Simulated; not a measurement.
Input:

```yaml
crystal:
  periodic: [false, false, false]
  atoms:
    - { symbol: B, position_ang: [-0.803151, 1.131589, 0.186295] }
    - { symbol: C, position_ang: [0.573373, 0.652722, -0.181577] }
    - { symbol: O, position_ang: [0.813894, -0.218762, -1.327617] }
    - { symbol: Si, position_ang: [0.292564, -1.222203, -0.083896] }
    - { symbol: H, position_ang: [-1.759691, 0.83264, -0.486956] }
    - { symbol: H, position_ang: [-0.940835, 1.744318, 1.216965] }
    - { symbol: H, position_ang: [1.502786, 0.99193, 0.298871] }
    - { symbol: H, position_ang: [-1.001833, -1.909405, -0.256471] }
    - { symbol: H, position_ang: [1.322884, -2.002819, 0.634386] }
basis:
  gaussian: { orbitals: def2-SVP }
hamiltonian:
  xc: b3lyp
  dispersion: d4
md:
  timestep: 1.0
  n_steps: 300
  ensemble: nvt_langevin
  temperature: 1000.0
  initial_velocities: maxwell_boltzmann
  seed: 493181
  friction: 0.005
```

Command:

```bash
$ dft run input.yaml --threads 1 --pin off --max-ram 2048MiB --backend cpu --events-out ev --progress --plain --runs-dir out
```

Hardware: 1 thread of Arm Neoverse V1, on a shared host.

**Question.** Roughly how long does this run take, and how much memory?

**Answer.** 16 min, with a peak of 0.15 GiB, for 301 ionic steps.
